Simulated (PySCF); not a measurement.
CH5O, charge +1. Atoms are numbered in the order given.

```xyz
7

C     -0.7968    -0.0180     0.0000
O      0.7186     0.0866     0.0000
H     -1.1043     0.5054     0.8985
H     -1.1043     0.5054    -0.8985
H     -1.0631    -1.0701     0.0000
H      1.1518    -0.2629     0.8022
H      1.1518    -0.2629    -0.8022
```
Charge +1, spin multiplicity 1.

Geometry: B3LYP-D3(BJ)/def2-TZVP. The isomer is the one that the SMILES or the coordinates give; other isomers of the formula were not compared.

Computed with ωB97X/def2-TZVPD run with PySCF.

ESP charges are fitted to the potential on shells at 1.4 to 2.0 van der Waals radii. Atomic charges (e):

```csv
atom,IAO,meta-Löwdin,ESP fit
C1,…,-0.10,-0.16
O2,…,-0.29,-0.42
H3,…,0.18,0.22
H4,…,0.18,0.22
H5,…,0.17,0.17
H6,…,0.43,0.49
H7,…,0.43,0.49
```

**Question.** What belongs in the gaps? (An estimate is asked for; the answer gives what the named calculation found.)

**Answer.** 
- C1, IAO: -0.20
- O2, IAO: -0.35
- H3, IAO: 0.22
- H4, IAO: 0.22
- H5, IAO: 0.21
- H6, IAO: 0.45
- H7, IAO: 0.45
